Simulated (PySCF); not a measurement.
Lowest empty level (eV) of eight silicon and germanium compounds: PBE beside M06-2X, computed with PySCF for isolated molecules in the bases named; differences from unrounded values. The eight are the first of their class met in an unordered collection, after screening for sound electronic states; none was chosen by its value. Each molecule has one DFT geometry for both levels.

| molecule | basis | M06-2X |
|---|---|---|
| F₄H₂SSi₂, SMILES F[SiH2]S[Si](F)(F)F | def2-TZVP | 0.20 |
| CH₈N₂Si₃, SMILES [Si@H]1(N=C([SiH2]1)[SiH3])N | def2-TZVP | -0.36 |
| CH6ClGeN, SMILES [CH3][Ge@H]([NH2])[Cl] | def2-TZVP | 1.29 |
| Si(H)(F)(Br)(OMe) (CH4BrFOSi), SMILES CO[SiH](F)Br | def2-TZVP | 1.24 |
| C3H5NSi2, SMILES C(#C)C1[SiH2][SiH2]N=1 | def2-TZVP | -0.92 |
| 1,3-oxasiletane-2,4-dione (C2H2O3Si), SMILES O=C1OC(=O)[SiH2]1 | def2-TZVP | -0.90 |
| CH₈N₂Si₂, SMILES N[Si@H]1NC[SiH2]1 | def2-TZVP | 0.98 |
| C4H10OSi, SMILES C=C[C@H]([SiH3])CO | def2-TZVP | 0.68 |

Q: Estimate the PBE values and say how PBE differs from M06-2X over the set. (An estimate is asked for; the answer gives what the named calculation found.)

A: 
```json
[
 {"molecule": "F₄H₂SSi₂, SMILES F[SiH2]S[Si](F)(F)F", "PBE": "-1.48", "difference": "-1.68"},
 {"molecule": "CH₈N₂Si₃, SMILES [Si@H]1(N=C([SiH2]1)[SiH3])N", "PBE": "-2.44", "difference": "-2.08"},
 {"molecule": "CH6ClGeN, SMILES [CH3][Ge@H]([NH2])[Cl]", "PBE": "-0.39", "difference": "-1.68"},
 {"molecule": "Si(H)(F)(Br)(OMe) (CH4BrFOSi), SMILES CO[SiH](F)Br", "PBE": "-0.52", "difference": "-1.76"},
 {"molecule": "C3H5NSi2, SMILES C(#C)C1[SiH2][SiH2]N=1", "PBE": "-2.89", "difference": "-1.97"},
 {"molecule": "1,3-oxasiletane-2,4-dione (C2H2O3Si), SMILES O=C1OC(=O)[SiH2]1", "PBE": "-2.89", "difference": "-1.99"},
 {"molecule": "CH₈N₂Si₂, SMILES N[Si@H]1NC[SiH2]1", "PBE": "-0.53", "difference": "-1.51"},
 {"molecule": "C4H10OSi, SMILES C=C[C@H]([SiH3])CO", "PBE": "-1.15", "difference": "-1.84"}
]
```
PBE lies below M06-2X in 8 and above it in 0 of the eight; the mean signed difference is -1.81 and the largest -2.08 eV.
